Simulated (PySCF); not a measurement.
Electrostatic solvation of a mixed set.

All values: PBE0/pcSseg-1 (PySCF, non-relativistic), each on one gas-phase PBE0-D3(BJ)/def2-SVP geometry that isn't relaxed in the solvent. The solvent is an IEF-PCM continuum (cavity from Bondi-type radii × 1.2). The model holds no explicit solvent molecules, cavitation or dispersion. Spin–orbit coupling is left out although an atom past zinc is present.

Question: Order them by E(solvent) − E(gas) in acetonitrile (ε = 35.69), most negative first (kJ/mol).
A. `[BH2-:1]1[O:2][CH:3]=[C:4]([CH:5]2[CH2:6][CH2:7]2)[CH:8]=[O+:9]1` with C3–C4–C5–C6 145°
B. 1,2,4-tricyanobenzene, `N#Cc1ccc(C#N)c(C#N)c1`
C. `[SiH3:1][S:2][GaH2:3]` with Si1–S2–Ga3–H 1° and -179°
D. `[CH3:1][C:2](=[O:3])[NH:4][GeH:5]1[O:6][CH2:7][CH2:8][O:9]1` with C1–C2–N4–Ge5 -179°, C2–N4–Ge5–O6 -79°, N4–Ge5–O6–C7 -93°, Ge5–O6–C7–C8 -31°, O6–C7–C8–O9 40°, C7–C8–O9–Ge5 -29°

Answer: B (-54.4), D (-44.9), A (-31.3), C (-13.9).

```json
{"SMILES": "N#Cc1ccc(C#N)c(C#N)c1", "charge": "0", "ΔE (kJ/mol)": "-54.4", "polarisation term (kJ/mol)": "-69.0", "HOMO shift (eV)": "+0.37", "dipole gas (D)": "3.85", "dipole solvent (D)": "5.36", "atoms": "15"}
{"SMILES": "CC(=O)[NH][GeH]1[O]CC[O]1", "charge": "0", "ΔE (kJ/mol)": "-44.9", "polarisation term (kJ/mol)": "-53.1", "HOMO shift (eV)": "-0.05", "dipole gas (D)": "3.40", "dipole solvent (D)": "4.58", "atoms": "18"}
{"SMILES": "[BH2-]1OC=C(C2CC2)C=[O+]1", "charge": "0", "ΔE (kJ/mol)": "-31.3", "polarisation term (kJ/mol)": "-37.5", "HOMO shift (eV)": "+0.02", "dipole gas (D)": "5.15", "dipole solvent (D)": "6.50", "atoms": "18"}
{"SMILES": "[SiH3][S][GaH2]", "charge": "0", "ΔE (kJ/mol)": "-13.9", "polarisation term (kJ/mol)": "-16.5", "HOMO shift (eV)": "+0.07", "dipole gas (D)": "1.42", "dipole solvent (D)": "2.10", "atoms": "8"}
```

The polarisation term is half the interaction of the solute with the induced surface charges.

Run times: 8 timed runs behind this (PBE0/pcSseg-1 NMR shielding; inputs of 8 to 18 atoms) took 6.2 s to 2.1 min of wall time each (median 83 s), on 1 to 2 threads of various Arm Neoverse and Intel Xeon processors (where recorded). Some hosts were shared with other jobs, which can slow a run.
